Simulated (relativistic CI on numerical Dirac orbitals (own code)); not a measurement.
Radial Dirac CI calculation of Fe¹⁰⁺.

Command:

```sh
python run_levels.py task.json out
```

Input:

```
atom Fe  Z=26  charge=10  electrons=16
nucleus A=56  rms_radius_fm=373.7700
hamiltonian dirac-coulomb  breit=on  qed=on  c_scale=1
orbitals kli  potential=per-configuration
slater_scale 1
correlation none
mixing on
grid step=0.0125 r_max=9.3
scf mixing=0.4 start=green max_iterations=73 tolerance=2e-08 node_fill=0.05
configurations
  [Ne] 3s2 3p4
  [Ne] 3s 3p5
end
```

Output:

```
SCF 1: [Ne] 3s2 3p4
 iter      energy (Ha)   residual   last orbital (Ha)
    1     -1194.204544   2.66e+00    -16.00849
    2     -1204.042143   1.42e+00    -13.27813
    3     -1207.910789   5.15e-02    -10.76116
    4     -1207.911298   2.20e-02    -10.82374
    5     -1207.912999   3.80e-04    -10.76716
    6     -1207.913008   6.92e-05    -10.76704
    7     -1207.913010   8.79e-06    -10.76684
    8     -1207.913010   1.26e-07    -10.76686
    9     -1207.913010   6.81e-08    -10.76686
   10     -1207.913010   2.72e-10    -10.76686
SCF 2: [Ne] 3s 3p5
 iter      energy (Ha)   residual   last orbital (Ha)
    1     -1192.429985   2.70e+00    -16.00849
    2     -1202.607852   1.43e+00    -13.22318
    3     -1206.562177   5.33e-02    -10.67414
    4     -1206.563631   2.11e-02    -10.73797
    5     -1206.565075   5.49e-04    -10.68209
    6     -1206.565080   3.41e-04    -10.68195
    7     -1206.565088   1.28e-05    -10.68137
    8     -1206.565088   1.79e-06    -10.68141
    9     -1206.565088   9.05e-08    -10.68140
   10     -1206.565088   1.10e-09    -10.68140
orbital energies (Ha): 1s -256.6279  2s -39.4250  2p1/2 -36.3977  2p3/2 -35.9400  3s -11.9186  3p1/2 -10.8453  3p3/2 -10.7669
configuration averages (Ha): Dirac-Coulomb, Breit, QED
  3s2 3p4                      -1207.913010    0.431043    0.211229
  3s 3p5                       -1206.565088    0.431957    0.209485
levels: no., configuration, term, J, E (cm-1), weight
   1 3s2 3p4                3P   2                0.0  0.96
   2 3s2 3p4                3P   1            12486.0  1.00
   3 3s2 3p4                3P   0            14724.2  0.96
   4 3s2 3p4                1D   2            41493.4  0.96
   5 3s2 3p4                1S   0            92881.4  0.96
   6 3s 3p5                 3P*  2           284063.4  1.00
   7 3s 3p5                 3P*  1           294480.7  1.00
   8 3s 3p5                 3P*  0           300514.7  1.00
   9 3s 3p5                 1P*  1           408515.8  1.00
lowest total energy -1207.377823 Ha
end: converged
```

Against the reference input this run has: nuclear radius 373.77 fm. The reference run ends at -1232.440733 Ha with Breit and QED terms. The iteration limit was 73 against 150. With a changed speed of light or nuclear radius the levels are not those of the real ion, and the QED model is not rescaled. This setting is bad on purpose; its numbers may not be properties of the ion.
